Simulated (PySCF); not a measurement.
A species of formula C7H5NOS has this rotational fingerprint, computed with PBE0/pcSseg-1 in PySCF (dipole) on a GFN2-xTB geometry, gas phase:

- Rotational constants: A = 3577, B = 795.6, C = 650.8 MHz
- Dipole components: |μa| = 5.71 D, |μb| = 3.36 D, |μc| = 0.00 D
- Inertial defect: 0.00 u·Å²
- κ: -0.90

**Question.** Which structure is it? (One computed conformer of each.)
A. `[CH2:1]=[N:2][c:3]1[cH:4][c:5]2[o:6][cH:7][cH:8][c:9]2[s:10]1` with C1–N2–C3–C4 -26°
B. `[O:1]=[CH:2][c:3]1[cH:4][c:5]2[nH:6][cH:7][cH:8][c:9]2[s:10]1` with O1–C2–C3–C4 180°

**Answer.** B. It is O=Cc1cc2[nH]ccc2s1, a near-prolate asymmetric top, point group Cs. The candidates at the same level (rigid rotor, commonest isotopes):

| SMILES | A (MHz) | B (MHz) | C (MHz) | μa (D) | μb (D) | μc (D) | Δ (u·Å²) | point group | rotor |
| --- | --- | --- | --- | --- | --- | --- | --- | --- | --- |
| O=Cc1cc2[nH]ccc2s1 | 3577 | 795.6 | 650.8 | 5.71 | 3.36 | 0.00 | 0.00 | Cs | near-prolate asymmetric top |
| C=Nc1cc2occc2s1 | 3131 | 842.4 | 666.1 | 0.63 | 1.23 | 0.53 | -2.62 | C1 | asymmetric top |

`C=Nc1cc2occc2s1` has A 12 % too low. In the right answer the mirror of this Cs structure is the ab plane, so μc vanishes by symmetry. No structure here is proved a minimum.

Timing: of two timed runs behind this (PBE0/pcSseg-1 NMR shielding; inputs of 15 atoms), the shorter took 36 s of wall time and the longer 66 s, on one thread (processor not recorded).
